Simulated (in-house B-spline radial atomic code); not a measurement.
Hs²⁺. Computed with a B-spline radial atomic code. Model: all-electron spherical atom, spin shells full or empty, radial basis limit, no spin-orbit coupling, Breit or QED, empty-state partial waves extrapolated as (l+1/2)^-4, RPA, G0W0 and static COHSEX of the highest shell as one setting changes (uncorrelated shells keep exact exchange).

Empty levels are discrete states of a finite basis, so the steps are uneven.

Without the two-electron picture change, core correlation of heavy ions comes too large.

Given: element Hs; charge 2; filled core Rn; hamiltonian one-electron scalar X2C; mean-field start Hartree-Fock; highest l of empty states 9; nuclear rms radius 5.9666 fm; lowest nl shells left uncorrelated 0; highest mean-field shell 7s up; box radius 17.55 bohr.

Shell: 5f 7 7, 6d 5 0, 7s 1 0 (electrons up and down).

```tsv
highest empty level kept (hartree)	RPA correlation energy (hartree)	G0W0 level (eV)	G0W0 minus most complete (meV)	COHSEX level (eV)	linearised minus solved G0W0 (meV)
3	-0.45033	-29.093	583	-29.752	0
6	-1.0761	-29.305	370.7	-30.131	0
10.5	-1.6221	-29.413	263.2	-30.36	-0.1
18	?	?	?	?	?
30	-3.0131	-29.566	109.7	-30.717	-0.1
54	-3.809	-29.608	68.3	-30.817	-0.1
90	-4.7444	-29.639	37.3	-30.887	-0.1
180	-5.7739	-29.657	19	-30.932	-0.1
360	-6.7954	-29.667	9.1	-30.958	-0.1
750	?	?	?	?	?
1800	-8.5585	-29.675	1.5	-30.98	-0.1
6000	-9.2209	-29.676	0	-30.985	-0.1
```

(1) What follows for highest empty level kept = 750?

(2) What follows for highest empty level kept = 18?

Results:

(1) RPA correlation energy -7.7835 hartree; G0W0 level -29.672 eV; G0W0 minus most complete 4.1 meV; COHSEX level -30.972 eV; linearised minus solved G0W0 -0.1 meV.

(2) RPA correlation energy -2.1523 hartree; G0W0 level -29.505 eV; G0W0 minus most complete 171.2 meV; COHSEX level -30.577 eV; linearised minus solved G0W0 -0.1 meV.

Run times: 12 timed runs behind this took 1.9 to 4.8 s of wall time each (median 3.5 s), on one thread of Intel Xeon Gold 6455B (Sapphire Rapids). The hosts were shared with other jobs, which can slow a run.
